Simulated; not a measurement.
Program: an electronic-structure code. Geometries: PBE0-D4/def2-TZVP. ΔE: electronic, gas phase. CCSD(T)/CBS adds triple-zeta CCSD(T) − MP2 to the extrapolated MP2 energy (def2 sets, frozen cores). This one scheme is used for every species. DFT in def2-TZVPP. Each species was taken in one conformer, which may not be the lowest.

Reaction (ligand exchange at the Si–F bond): `N[Si](F)(F)Cl` + CH₃OH → `CO[Si](N)(F)Cl` + H–F

CCSD(T)/CBS gives +29.4 kJ/mol.

(1) Another level gave +32.3 kJ/mol. Which?
A. BLYP/def2-TZVPP
B. PBE/def2-TZVPP
C. CCSD/def2-TZVPP
D. MP2/def2-TZVPP

Largest T1 diagnostic among the species: 0.010.

Results:

(1) C. CCSD/def2-TZVPP 32.3, PBE 38.6, MP2/def2-TZVPP 27.6, BLYP 43.5 kJ/mol.

The D4 term adds −9.9 kJ/mol with B3LYP and −5.6 kJ/mol with PBE0; it sums over pairs of atoms, weighted by their polarisabilities, and B3LYP, whose exchange is more repulsive, gets the larger term. Leaving LDA and LC-ωPBE aside and taking each functional with its dispersion term where it has one, the values, not all of them listed here, spread over 10.3 kJ/mol, from revPBE-D4 to B97M-V. LDA lies −8.9 kJ/mol from PBE without D4.

B3LYP here is the variant with VWN-RPA as its local correlation; programs differ in this.

CCSD(T)/CBS has its own doubt, a few kJ/mol and more with outer-core shells, so smaller differences from it don't rank the levels.

Wall-clock times of runs on species here (2 to 11 atoms): revPBE-D4/def2-TZVPP single point (4 runs), 0.15 to 3.8 s each; PBE0-D4/def2-TZVPP single point (4 runs), 0.15 to 8.5 s each; PBE0-D4/def2-TZVP relaxation (4 runs), 0.76 s to 1.7 min each; PBE0-D4/def2-TZVP vibrational analysis (3 runs), 1.2 s to 2.9 min each. They ran on 2 to 4 threads of Arm Neoverse V2 (where recorded). Some hosts were shared, and the program was a development build.
